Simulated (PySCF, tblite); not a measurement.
Isomers of C5H9ClOSi2, one GFN2-xTB conformer each. Single-point energies are computed at PBE0/pcSseg-1 (PySCF, gas phase, no added dispersion term), electronic only.

```json
{"SMILES": "[SiH3]C1=CC=CO[Si@@H]1CCl", "GFN2-xTB relative energy (kJ/mol)": "70.1"}
{"SMILES": "O=C([SiH2]Cl)[SiH]1CC=CC1", "GFN2-xTB relative energy (kJ/mol)": "150.3"}
{"SMILES": "C=CC[Si@@H]1C(=O)[SiH2][C@@H]1Cl", "GFN2-xTB relative energy (kJ/mol)": "364.7"}
{"SMILES": "[SiH3]OC1=C(Cl)C=C[SiH2]C1", "GFN2-xTB relative energy (kJ/mol)": "0.0"}
```

Conformers: `[SiH3:1][C:2]1=[CH:3][CH:4]=[CH:5][O:6][Si@@H:7]1[CH2:8][Cl:9]` with O6–Si7–C8–Cl9 170°, C2–C3–C4–C5 6°, C4–C5–O6–Si7 -10°, C5–O6–Si7–C8 137°, Si1–C2–Si7–O6 167°; `[O:1]=[C:2]([SiH2:3][Cl:4])[SiH:5]1[CH2:6][CH:7]=[CH:8][CH2:9]1` with O1–C2–Si3–Cl4 169°, O1–C2–Si5–C6 17°; `[CH2:1]=[CH:2][CH2:3][Si@@H:4]1[C:5](=[O:6])[SiH2:7][C@@H:8]1[Cl:9]` with C1–C2–C3–Si4 105°, C2–C3–Si4–C5 173°, C3–Si4–C5–O6 77°, Si4–C5–Si7–C8 -7°, C5–Si7–C8–Cl9 128°, C3–Si4–C8–Si7 107°; `[SiH3:1][O:2][C:3]1=[C:4]([Cl:5])[CH:6]=[CH:7][SiH2:8][CH2:9]1` with Si1–O2–C3–C4 1°, C3–C4–C6–C7 12°, C6–C7–Si8–C9 -20°, C7–Si8–C9–C3 32°, O2–C3–C9–Si8 154°.

Problem. What does PBE0/pcSseg-1 give for the same structures?

Solution. 
| SMILES | PBE0/pcSseg-1 E (Eh) | PBE0/pcSseg-1 (kJ/mol) | GFN2-xTB (kJ/mol) | point group |
| --- | --- | --- | --- | --- |
| O=C([SiH2]Cl)[SiH]1CC=CC1 | -1309.58821 | 0.0 | 150.3 | C1 |
| [SiH3]C1=CC=CO[Si@@H]1CCl | -1309.58441 | 10.0 | 70.1 | C1 |
| [SiH3]OC1=C(Cl)C=C[SiH2]C1 | -1309.56263 | 67.1 | 0.0 | C1 |
| C=CC[Si@@H]1C(=O)[SiH2][C@@H]1Cl | -1309.51523 | 191.6 | 364.7 | C1 |

GFN2-xTB puts [SiH3]OC1=C(Cl)C=C[SiH2]C1 lowest instead; measured from each level's own lowest isomer, the values differ by up to 173.1 kJ/mol (C=CC[Si@@H]1C(=O)[SiH2][C@@H]1Cl: 364.7 against 191.6). As drawn, the highest has a four-membered ring, which the lowest lacks. Neighbours about 10 kJ/mol apart or less (O=C([SiH2]Cl)[SiH]1CC=CC1 and [SiH3]C1=CC=CO[Si@@H]1CCl) can change places with a better method, another conformer or zero-point energy.

Problem. Which frontier levels, dipoles and rotational constants go with these structures?

Solution. 
```
                          SMILES  HOMO (eV, PBE0/pcSseg-1)  LUMO (eV)  dipole (D)       A, B, C (MHz)
       O=C([SiH2]Cl)[SiH]1CC=CC1                     -6.54      -2.00        0.86  1697, 625.6, 509.5
       [SiH3]C1=CC=CO[Si@@H]1CCl                     -6.59      -1.49        2.53  1357, 787.3, 520.0
      [SiH3]OC1=C(Cl)C=C[SiH2]C1                     -6.22      -1.35        0.89  1737, 701.2, 512.4
C=CC[Si@@H]1C(=O)[SiH2][C@@H]1Cl                     -6.24      -2.36        0.96  1247, 750.5, 504.2
```

Problem. What happens when harmonic zero-point energies from GFN2-xTB frequencies are added?

Solution. 
| SMILES | ZPE (kJ/mol) | electronic (kJ/mol) | with ZPE (kJ/mol) |
| --- | --- | --- | --- |
| O=C([SiH2]Cl)[SiH]1CC=CC1 | 317.7 | 0.0 | 0.0 |
| [SiH3]C1=CC=CO[Si@@H]1CCl | 312.6 | 10.0 | 4.8 |
| [SiH3]OC1=C(Cl)C=C[SiH2]C1 | 307.5 | 67.1 | 56.9 |
| C=CC[Si@@H]1C(=O)[SiH2][C@@H]1Cl | 312.8 | 191.6 | 186.7 |

The zero-point energies span 10.2 kJ/mol. The order is unchanged.

Problem. As an exercise, what shares would exp(−E/RT) give at 2000 K from these electronic energies alone (no entropy, no degeneracies)?

Solution. RT = 16.629 kJ/mol: O=C([SiH2]Cl)[SiH]1CC=CC1 63.8 %, [SiH3]C1=CC=CO[Si@@H]1CCl 35.0 %, [SiH3]OC1=C(Cl)C=C[SiH2]C1 1.1 %, C=CC[Si@@H]1C(=O)[SiH2][C@@H]1Cl under 0.1 %.

Wall times with 18 atoms in the input: PBE0/pcSseg-1 NMR shielding in PySCF (4 runs), 95 s to 2.2 min each. They ran on one thread of various Arm Neoverse and Intel Xeon processors. Each time covers all that its run computed. The hosts were shared with other jobs, which can slow a run.
